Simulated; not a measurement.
The numbers below are computed, except where a source is named.
Charge is removed step by step from the 5f7/2 level of Bk2+, starting from [Rn] 5f(5/2: 6, 7/2: 3). Code: a radial shooting solver on a logarithmic mesh with Libxc functionals. Model: Dirac Kohn-Sham, PBE, spin-unpolarised, spherical densities, finite nucleus; Fermi nuclear charge, rms radius 5.82 fm (estimated from 0.836 A^(1/3) + 0.57 fm).

removed (e)  E - E(0) (eV)  eigenvalue (eV)  E minus straight line (eV)
0                    0.000          -16.571                       0.000
0.1                  1.723          -17.886                      -0.619
0.2                  3.578          -19.222                      -1.106
0.3                  5.568          -20.578                      -1.459
0.4                  7.694          -21.953                      -1.674
0.5                  9.959          -23.347                      -1.752
0.6                 12.364          -24.758                      -1.689
0.7                 14.911          -26.187                      -1.484
0.8                 17.602          -27.633                      -1.135
0.9                 20.438          -29.095                      -0.641
1                   23.422          -30.573                       0.000

Removing the whole electron costs 23.422 eV by Delta-SCF, against 16.571 eV from minus the eigenvalue at the starting occupation. Slater's transition state (half an electron removed) gives 23.347 eV. Integrating minus the eigenvalue over the occupation (Janak's theorem) gives 23.422 eV. The mean slope of the eigenvalue, de/dn, is 14.0 eV per electron. Ionisation energy of Bk2+ in the NIST Atomic Spectra Database: 21.6 eV (semi-empirical).

Beside tabulated values, note that spin-unpolarised runs miss the spin-polarisation part of the exchange energy of open shells.

Time and hardware: 11 timed runs behind this needed 0.19 to 0.21 s of wall time each (median 0.2 s), on one thread (processor not recorded).
